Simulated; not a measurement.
Values are calculated unless marked as measured or tabulated.
All-electron atom: neutral moscovium in [Rn] 5f14 6d10 7s2 7p3 (a chosen configuration; the ground configuration is not known). Level of theory: non-relativistic Kohn-Sham, PBE, spin-polarised, spherical densities, point nucleus; open shells are filled with parallel spins first (spin-orbit coupling, left out, can overturn this in heavy ions); relativity is left out, which matters for an element this heavy (a radial shooting solver on a logarithmic mesh with Libxc functionals).

Normalised radial functions P(r) = r R(r), r in bohr:

```
   r/bohr * 6d down (the largest magnitude, 0.986, reaches the edge; | marks zero)
 0.002579                             *
 0.003552                             *
 0.004892                             *
 0.006791                             *
 0.009352                             *
  0.01288                             *
  0.01788                             |*
  0.02462                             | *
   0.0339                             |   *
  0.04707                             |     *
  0.06481                             |      *
  0.08926                             |     *
   0.1239                            *|
   0.1706                    *        |
    0.235                     *       |
   0.3262                             |    *
   0.4492                             |             *
   0.6186                             |    *
    0.852              *              |
    1.183  *                          |
    1.629       *                     |
    2.243                  *          |
    3.114                          *  |
    4.288                            *|
    5.905                             *
    8.197                             *
    11.29                             *
```

6d down: eigenvalue -27.950 eV, 3 radial nodes at r = 0.119, 0.295, 0.674 bohr, <r> = 1.41 bohr, 90 % of the charge inside 2.06 bohr.

Run time: the calculation behind this took 0.55 s on one thread (processor not recorded).
